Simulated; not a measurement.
Program: an electronic-structure code.

Input:

```yaml
crystal:
  periodic: [false, false, false]
  atoms:
    - { symbol: Ge, position_ang: [-0.137619, 0.225815, -0.209569] }
    - { symbol: F, position_ang: [0.015542, 0.084386, 1.555632] }
    - { symbol: H, position_ang: [1.294816, 0.444804, -0.722949] }
    - { symbol: H, position_ang: [-0.97739, 1.507501, -0.383065] }
    - { symbol: Ge, position_ang: [-1.236921, -1.791404, -0.978222] }
    - { symbol: H, position_ang: [-1.963441, -2.435873, 0.213731] }
    - { symbol: H, position_ang: [-2.299012, -1.411456, -2.034357] }
    - { symbol: H, position_ang: [-0.239957, -2.772261, -1.605001] }
    - { symbol: O, position_ang: [1.039715, -2.358864, 1.107157] }
    - { symbol: H, position_ang: [0.629778, -3.149009, 1.472821] }
    - { symbol: H, position_ang: [0.725087, -1.634539, 1.671522] }
basis:
  gaussian: { orbitals: def2-SVP }
hamiltonian:
  xc: pbe0
neb:
  order_check: false
  images: 5
  f_tol: 0.05
  max_iterations: 8
  final_atoms:
    - { symbol: Ge, position: [0.28072169, -0.21954684, -0.28000753] }
    - { symbol: F, position: [-0.84516429, -1.84584271, 2.09307468] }
    - { symbol: H, position: [1.2856198, 0.12535558, -1.40128865] }
    - { symbol: H, position: [-0.22392829, 1.06061522, 0.39761661] }
    - { symbol: Ge, position: [-1.45687584, -1.77406546, -0.9572566] }
    - { symbol: H, position: [-2.72884574, -1.57030468, -0.1301242] }
    - { symbol: H, position: [-1.77394597, -1.55070232, -2.45172285] }
    - { symbol: H, position: [-0.91568581, -3.20264315, -0.78688289] }
    - { symbol: O, position: [1.26626292, -1.02049498, 1.03902893] }
    - { symbol: H, position: [1.90415511, -1.65615692, 0.69493505] }
    - { symbol: H, position: [0.05828441, -1.63711373, 1.87032744] }
  initial_path: idpp
```

Run as:

```bash
$ dft run input.yaml --threads 4 --pin off --max-ram 5120MiB --backend cpu --events-out ev --progress --plain --runs-dir out
```

Does this input run?

The input was rejected before any iteration.

```
Error: 11 input errors — fix all and re-run
  1. invalid value for `neb.final_atoms`: atom 0 takes position alone, and under basis.gaussian position_ang alone
  2. invalid value for `neb.final_atoms`: atom 1 takes position alone, and under basis.gaussian position_ang alone
  3. invalid value for `neb.final_atoms`: atom 2 takes position alone, and under basis.gaussian position_ang alone
  4. invalid value for `neb.final_atoms`: atom 3 takes position alone, and under basis.gaussian position_ang alone
  5. invalid value for `neb.final_atoms`: atom 4 takes position alone, and under basis.gaussian position_ang alone
  6. invalid value for `neb.final_atoms`: atom 5 takes position alone, and under basis.gaussian position_ang alone
  7. invalid value for `neb.final_atoms`: atom 6 takes position alone, and under basis.gaussian position_ang alone
  8. invalid value for `neb.final_atoms`: atom 7 takes position alone, and under basis.gaussian position_ang alone
  9. invalid value for `neb.final_atoms`: atom 8 takes position alone, and under basis.gaussian position_ang alone
 10. invalid value for `neb.final_atoms`: atom 9 takes position alone, and under basis.gaussian position_ang alone
 11. invalid value for `neb.final_atoms`: atom 10 takes position alone, and under basis.gaussian position_ang alone
```

Time and hardware: the PBE0/def2-SVP path search behind this (11 atoms in its input) lasted 0.03 s of wall time on 4 threads of Arm Neoverse V1. The host was shared, so the time is rough. The program was a development build.
